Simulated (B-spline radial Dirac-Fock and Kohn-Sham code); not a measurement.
## The M4-N45N45 Auger spectrum of Cf³⁺

System: the Cf³⁺ ion, configuration 1s2 2s2 2p6 3s2 3p6 3d10 4s2 4p6 4d10 4f14 5s2 5p6 5d10 5f9 6s2 6p6.

Model: Dirac-Fock ΔSCF + Breit + QED. Program: an atomic code on a B-spline grid. The two-hole levels come from diagonalising the Coulomb interaction among the jj configurations; intensities are independent-particle Coulomb rates. Kinetic energies are from the vacuum level. Electron correlation is not included. Open outer shells are spectators and are not coupled to the holes.

| kinetic energy (eV) | J | leading jj holes (weight) | leading LS term (weight) |
| --- | --- | --- | --- |
| 2405.6 | 0 | N4N4 (0.99) | ³P0 (0.53) |
| 2418.6 | 2 | N4N4 (1.00) | ³F2 (0.63) |
| 2473.2 | 4 | N4N5 (1.00) | ¹G4 (0.85) |
| 2474.0 | 1 | N4N5 (1.00) | ³P1 (1.00) |
| 2476.2 | 2 | N4N5 (1.00) | ³P2 (0.51) |
| 2481.4 | 3 | N4N5 (1.00) | ³F3 (1.00) |
| 2524.5 | 0 | N5N5 (0.99) | ¹S0 (0.53) |
| 2535.4 | 2 | N5N5 (1.00) | ¹D2 (0.49) |
| 2540.0 | 4 | N5N5 (1.00) | ³F4 (0.85) |

The intensity is shared as follows: 2473.2 eV 28.8 %, 2418.6 eV 25.7 %, 2481.4 eV 14.3 %, 2476.2 eV 13.2 %, 2474.0 eV 8.9 %, 2405.6 eV 8.4 %, 2535.4 eV 0.4 %, 2540.0 eV 0.1 %, 2524.5 eV 0.1 %.

The strongest line, by its leading LS label ¹G4, lies at 2473.2 eV. The mean weight of the leading component is 1.00 in jj and 0.71 in LS coupling, so jj labels describe these levels better.

Values without a named source are computed, but for edge energies of neutral atoms, which are taken from tables.
